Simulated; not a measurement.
`COC(=O)C(F)(F)F` → `[CH2]` (triplet) + `O=C(O)C(F)(F)F` at 400 K and 1 bar (formal loss of a carbene).

Program: an electronic-structure code. Geometries: PBE0-D4/def2-TZVP. ΔE: electronic, gas phase. CBS: MP2 limit from def2 TZ/QZ plus the TZ coupled-cluster correction, frozen cores. This one scheme is used for every species. Triplets are unrestricted, without spin–orbit coupling. Each species was taken in one conformer, which may not be the lowest.

```json
{"species": "`COC(=O)C(F)(F)F`", "CCSD(T)/CBS energy (Eh)": "-565.67592", "H − E (kJ/mol)": "213.3", "S (J/(mol·K))": "411.9"}
{"species": "`[CH2]` (triplet)", "CCSD(T)/CBS energy (Eh)": "-39.09499", "H − E (kJ/mol)": "59.0", "S (J/(mol·K))": "205.7"}
{"species": "`O=C(O)C(F)(F)F`", "CCSD(T)/CBS energy (Eh)": "-526.42912", "H − E (kJ/mol)": "133.0", "S (J/(mol·K))": "368.8"}
```

H − E and S are ideal-gas, rigid-rotor, harmonic terms from PBE0-D4/def2-TZVP, for one conformer and one mirror image of each species, with the whole ground term of open shells counted as degenerate. 1 Eh = 2625.50 kJ/mol, R = 8.31446 J/(mol·K).

By hand: ΔE, ΔH, ΔS and ΔG.

ΔE = (-39.09499) + (-526.42912) − (-565.67592) = 0.15181 Eh = 398.6 kJ/mol. Δ(H − E) = 59.0 + 133.0 − 213.3 = -21.3, so ΔH = 377.3 kJ/mol. ΔS = 205.7 + 368.8 − 411.9 = 162.6 J/(mol·K). ΔG = 377.3 − 400 × (162.6)/1000 = 312.3 kJ/mol.

By hand: the equilibrium constant, and the temperature at which ΔG would vanish if ΔH and ΔS stayed fixed.

log₁₀ K = −ΔG/(RT ln 10) = -40.8. ΔG = 0 at ΔH/ΔS = 2320 K.

The number of gas molecules changes by +1, which sets the sign of ΔS. A doubt of 5 kJ/mol in ΔE shifts log₁₀ K by 0.7 here. Other conformers and mirror images would add mixing entropy, several J/(mol·K) or more a flexible species. Modes under 60 cm⁻¹, often nearly free rotors, make the harmonic entropy too high. A triplet takes part, so the spin changes. These are equilibria of isolated gas molecules and say nothing of rates. Largest T1 diagnostic: 0.014 (customary marks: 0.02 for closed shells, 0.045 for open ones).

Wall times of runs on species here (3 to 11 atoms): PBE0-D4/def2-TZVP relaxation (3 runs), 2.4 to 32 s each on 2 to 4 threads, plus one NVIDIA H100 GPU for one of the runs; PBE0-D4/def2-TZVP vibrational analysis (3 runs), 1.9 to 99 s each on 2 to 4 threads, plus one NVIDIA H100 GPU for one of the runs. They ran on AMD EPYC 7R13 or Arm Neoverse V2. The hosts and some GPUs were shared with other jobs. The program was a development build.
